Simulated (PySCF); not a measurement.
BF₃ (SMILES FB(F)F), singlet, geometry from GFN2-xTB; CCSD/6-31G (PySCF).

A correct input:

The PySCF input:
```python
from pyscf import gto, scf, cc

mol = gto.M(
    atom='''
B    -0.000000    0.000000   -0.000000
F    -0.006598    1.300362   -0.000881
F     1.129442   -0.644465    0.003252
F    -1.122844   -0.655897   -0.002371
''',
    basis='6-31g',
    charge=0,
    spin=0,
    verbose=4,
)

mf = scf.RHF(mol)
mf.kernel()

mycc = cc.CCSD(mf)
mycc.kernel()
print('E(CCSD) = %.10f' % mycc.e_tot)
```

It converges to -323.49831 Eh.

Edit:
```diff
     atom='''
-B    -0.000000    0.000000   -0.000000
-F    -0.006598    1.300362   -0.000881
-F     1.129442   -0.644465    0.003252
-F    -1.122844   -0.655897   -0.002371
+B    -0.00000000    0.00000000   -0.00000000
+F    -0.00659779    1.30036204   -0.00088081
+F     0.16941633   -0.09666979    0.00048774
+F    -1.12284440   -0.65589676   -0.00237079
 ''',
```

What does the program do after this edit?

Atom 3 was placed far too close to atom 1. The run ends without an error, but with the wrong result: -277.06158 Eh against -323.49831 Eh for the correct input (46.44 Eh). Signs: nuclear repulsion 238.62 Eh in place of 112.03 Eh.

Edit:
```diff
     basis='6-31g',
-    charge=0,
+    charge=1,
     spin=0,
```

What happens when this is run?

The charge was typed as 1. The program stops before any SCF cycle: `RuntimeError: Electron number 31 and spin 0 are not consistent`.

Edit:
```diff
 mycc = cc.CCSD(mf)
+mycc.max_cycle = 3
 mycc.kernel()
```

Predict the outcome of the edited job.

mycc.max_cycle is too small. The run doesn't converge: `CCSD not converged`.

Edit:
```diff
     spin=0,
+    unit='Bohr',
 )
```

What does the program do after this edit?

unit='Bohr' was typed over coordinates in ångström. The run ends without an error, but with the wrong result: -316.98214 Eh against -323.49831 Eh for the correct input (6.52 Eh). Signs: nuclear repulsion 211.70 Eh in place of 112.03 Eh.
